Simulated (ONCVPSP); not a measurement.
**Logarithmic derivatives: Fr, ONCV**

```
Element                 : Fr
Generator               : ONCVPSP 4.0.1
Type                    : optimised norm-conserving Vanderbilt (ONCV)
Functional              : PBE
Relativity              : scalar-relativistic
Frozen core             : [Xe] 4f14 5d10 6s2
Valence charge          : 7
Reference configuration : 6p6 7s1
Partial waves           : 7s: rc 4.00 bohr, ncon 3, nbas 8, qcut 1.4 1/bohr, 2 projectors, debl 0.4 Ha; 6p: rc 3.25 bohr, ncon 3, nbas 6, qcut 4.8 1/bohr, 2 projectors, debl 1 Ha; d scattering state at 0.26 Ha: rc 3.85 bohr, ncon 4, nbas 6, qcut 2.7 1/bohr, 3 projectors, debl 1.8 Ha; f scattering state at 0.33 Ha: rc 3.10 bohr, ncon 4, nbas 8, qcut 3.6 1/bohr, 1 projector
Local potential         : polynomial inside 2.40 bohr (lpopt 1, dvloc0 6 Ha)
Core correction         : none
```

In the d channel the program set the typed energies aside and used 0.050, 1.850, 3.650 Ha.

The phase is arctan(r·R′/R) of the radial function R(r), unwrapped; energies in Ha, scanned from -2 to 5 Ha. A pole is an energy at which the radial function vanishes at the test radius. The pseudo phase is shifted by a multiple of π to meet the all-electron one at the reference energy, and phase errors are pseudo minus all-electron; the curves can meet again beyond the range given. Levels narrower than the energy grid can be missing from the lists of poles.

```json
{"channel": "s", "radius (bohr)": "4.05", "reference energy (Ha)": "-0.08", "poles, all-electron": "-1.04, 0.57, 2.67", "poles, pseudo": "0.57, 1.30, 3.28", "unbroken range about the reference energy with phases within 0.05 rad": "-1.0 to 0.8", "phase error 1 Ha above the reference energy (rad)": "-0.111"}
{"channel": "p", "radius (bohr)": "3.31", "reference energy (Ha)": "-0.45", "poles, all-electron": "-0.28, 2.10", "poles, pseudo": "-0.28, 2.08", "unbroken range about the reference energy with phases within 0.05 rad": "below 3.0", "phase error 1 Ha above the reference energy (rad)": "+0.000"}
{"channel": "d", "radius (bohr)": "3.91", "reference energy (Ha)": "0.05", "poles, all-electron": "0.36, 2.07, 4.70", "poles, pseudo": "0.36, 2.07, 4.69", "unbroken range about the reference energy with phases within 0.05 rad": "the whole range", "phase error 1 Ha above the reference energy (rad)": "-0.003"}
{"channel": "f", "radius (bohr)": "3.15", "reference energy (Ha)": "0.33", "poles, all-electron": "0.53, 2.31", "poles, pseudo": "0.55, 3.94", "unbroken range about the reference energy with phases within 0.05 rad": "0.2 to 0.6", "phase error 1 Ha above the reference energy (rad)": "+1.585"}
```

Phases in the d channel:

```csv
E (Ha),all-electron,pseudo
-1.98,1.422,1.422
-1.62,1.403,1.403
-1.26,1.375,1.375
-0.90,1.327,1.327
-0.54,1.222,1.222
-0.18,0.677,0.676
0.18,-1.377,-1.377
0.54,-1.698,-1.699
0.90,-2.336,-2.338
1.26,-4.383,-4.383
1.62,-4.611,-4.611
1.98,-4.696,-4.696
2.34,-4.761,-4.761
2.70,-4.854,-4.854
3.06,-5.257,-5.258
3.42,-7.503,-7.503
3.78,-7.731,-7.731
4.14,-7.798,-7.798
4.50,-7.837,-7.837
4.86,-7.868,-7.869
```

The ONCVPSP run behind this took 4.7 s of wall time on one thread (processor not recorded).
